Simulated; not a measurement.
Dynamic dipole polarisability and lines of the actinium ion Ac2+, [Rn] 7s1. Calculated with a radial shooting solver on a logarithmic mesh with Libxc functionals: scalar-relativistic Kohn-Sham, PBE, spin-polarised, spherical densities, finite nucleus; open shells are filled with parallel spins first (spin-orbit coupling, left out, can overturn this in heavy ions); Fermi nuclear charge, rms radius of each element as measured or else 0.836 A^(1/3) + 0.57 fm. Time-dependent linear response with the Hartree and adiabatic LDA kernel, continuum included through the Sternheimer equations, no spin-orbit coupling, so fine structure and intercombination lines are absent. Lines are the poles of the dipole polarisability below minus the highest occupied eigenvalue, found on a grid refined at the orbital gaps; the lowest seven at most are given, and weak or close lines can be missed. The first line takes the name of the lowest orbital gap if no other gap lies below it; otherwise a line is named after a gap within 0.6 % of it, if that gap stands alone.

| photon energy (eV) | alpha (bohr^3) |
|---|---|
| 0 | 52.08 |
| 0.738 | 53.24 |
| 2.215 | 65.34 |
| 3.691 | 135.5 |
| 5.168 | -127.0 |
| 6.644 | -25.18 |
| 8.121 | -7.350 |
| 9.597 | 0.2424 |
| 11.074 | 4.431 |
| 12.550 | 7.675 |
| 14.027 | 10.07 |

Lines (eV, oscillator strength): 4.526 (274.0 nm, 7s-7p), f = 1.16; 10.012 (123.8 nm, unassigned), f = 0.00155. Higher lines, where found, are left out when the end of the mesh affects them. Those listed give 80 % of the static polarisability (sum of f/w^2). Orbital energy gaps for comparison: 7s-7p 4.492 eV; 7s-8p 10.163 eV; 7s-9p 12.240 eV. At laser wavelengths: 1550 nm 53.44, 1064 nm 55.08, 780 nm 58.01, 532 nm 67.28, 355 nm 113.9, 193 nm -30.25 bohr^3.

Cost: the calculation behind this needed 13 s on one thread (processor not recorded).
